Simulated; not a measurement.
The gradient vanishes at this geometry of H2N (charge +1).

```xyz
3

N     -0.0027     0.1477     0.0041
H     -1.0215    -0.0927     0.0043
H      1.0242    -0.0549    -0.0083
```
Charge +1, spin multiplicity 3.

Problem. A frequency calculation with B3LYP (VWN5)/cc-pVDZ, unrestricted follows. What does it show?

Solution. Minimum. Vibrational wavenumbers (cm⁻¹): 633, 3166, 3437. No other multiplicity that converged ends lower. At this point <S²> = 2.01.
